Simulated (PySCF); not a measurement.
CH7FOSi2, SMILES C[Si@@H](F)O[SiH3]. Heavy atoms are numbered as in [CH3:1][Si@@H:2]([F:3])[O:4][SiH3:5]. Hydrogens are named by the atom that carries them.

The structure is a stationary point at B3LYP-D3(BJ)/def2-SVP. The structure was generated by enumeration; whether it is a known compound was not checked. The values are those of a single conformer.

Calculation: M06-2X/def2-TZVP run with PySCF.

ESP charges are fitted to the potential on shells at 1.4 to 2.0 van der Waals radii. Atomic charges (e), one atom of each kind:

```json
[
 {"atom": "C1 (CH3)", "IAO": "-0.78", "meta-Löwdin": "-0.64", "Mulliken": "(withheld)", "Löwdin": "-0.45", "ESP fit": "-0.82"},
 {"atom": "Si2 (SiH)", "IAO": "1.47", "meta-Löwdin": "1.31", "Mulliken": "0.70", "Löwdin": "0.07", "ESP fit": "0.95"},
 {"atom": "F3", "IAO": "-0.56", "meta-Löwdin": "-0.53", "Mulliken": "-0.36", "Löwdin": "-0.02", "ESP fit": "-0.34"},
 {"atom": "O4", "IAO": "-0.91", "meta-Löwdin": "-0.86", "Mulliken": "(withheld)", "Löwdin": "-0.01", "ESP fit": "-0.45"},
 {"atom": "Si5 (SiH3)", "IAO": "0.92", "meta-Löwdin": "0.78", "Mulliken": "(withheld)", "Löwdin": "0.17", "ESP fit": "0.38"},
 {"atom": "H on C1", "IAO": "0.16", "meta-Löwdin": "0.13", "Mulliken": "0.16", "Löwdin": "0.14", "ESP fit": "0.20"},
 {"atom": "H on Si2", "IAO": "-0.17", "meta-Löwdin": "-0.13", "Mulliken": "(withheld)", "Löwdin": "-0.04", "ESP fit": "-0.15"},
 {"atom": "H on Si5", "IAO": "-0.15", "meta-Löwdin": "-0.11", "Mulliken": "-0.03", "Löwdin": "-0.04", "ESP fit": "-0.06"}
]
```

Problem. Fill in the missing entries. (The exact figures need the calculation; the answer reports its results.)

Solution. 
- C1 (CH3), Mulliken: -0.58
- O4, Mulliken: -0.45
- Si5 (SiH3), Mulliken: 0.32
- H on Si2, Mulliken: -0.04

Problem. Give the Mayer and Wiberg (Löwdin basis) orders of the bonds. (The exact figures need the calculation; the answer reports its results.)

Solution. 
```tsv
bond	Mayer	Wiberg
C1–Si2	1.01	1.22
Si2–F3	1.03	1.65
Si2–O4	1.12	1.57
O4–Si5	1.08	1.56
```
